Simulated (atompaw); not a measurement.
# Building the PAW (atompaw) potential for Th (Z = 90) (PBE, scalar-relativistic).

Th (Z = 90), PAW, made with atompaw 4.2.0.5 (PBE, scalar-relativistic). Core [Xe] 4f14 5d10, reference 5f0 6s2 6p6 6d2 7s2 7p0. Waves: 6s (bound): rc 2.05 bohr; 7s (bound): rc 3.00 bohr; 6p (bound): rc 3.00 bohr; 7p (bound, empty): rc 3.00 bohr; 6d (bound): rc 3.00 bohr; 6d channel at 0.65 Ry: rc 2.90 bohr; 5f (bound, empty): rc 3.00 bohr; 5f channel at 0.52 Ry: rc 1.25 bohr. Local part: troulliermartins scheme with l = 4 at 1 Ry, radius 2.25 bohr. Core correction: smooth core density matched at 1.85 bohr. Augmentation charge: sinc compensation charge, radius 2.80 bohr; PAW radius 3.00 bohr; waves and projectors: custom polynom gramschmidtortho.

All-electron outer shells of the reference configuration (PBE, scalar-relativistic, ld1.x):

```
shell  level (eV)  outermost node (bohr)  outermost maximum (bohr)
   5p     -190.57                   0.42                      0.73
   5d      -90.90                   0.44                      0.83
   6s      -45.89                   0.81                      1.42
   6p      -23.33                   0.93                      1.67
   7s       -4.41                   1.82                      3.53
   5f       -3.80                   0.46                      1.15
   6d       -3.08                   1.13                      2.43
   7p       -1.25                   2.27                      4.89
```

What the tests gave:

- Cutoffs needed: 10 Ry and 18 Ry (the cutoffs (Ry, on a coarse ladder) from which the occupation-weighted sum of valence levels, in a spherical-Bessel basis at the reference potential, stays within 10 and 1 mRy of its value at 400 Ry)
- Ghost test: ghost state, extra bound levels that the all-electron valence spectrum of the same l lacks: s at -9.0 eV; a true bound ghost makes a file unfit for plane-wave use (spherical-Bessel basis up to 400 Ry, 20 bohr box)
- Lowest eigenvalue of the overlap operator: 0.20 (f channel)
- Overlap eigenvalues printed by atompaw (projector basis): 0.0922, 0.359, 1.35, 2.44, 8.11, 22.1, 50.6, 104
- Share of each valence orbital outside the PAW sphere: 6s 1 %, 7s 79 %, 6p 5 %, 7p 95 %, 6d 46 %, 5f 6 %

Generation and tests took about 14 s on one core of a shared server CPU.
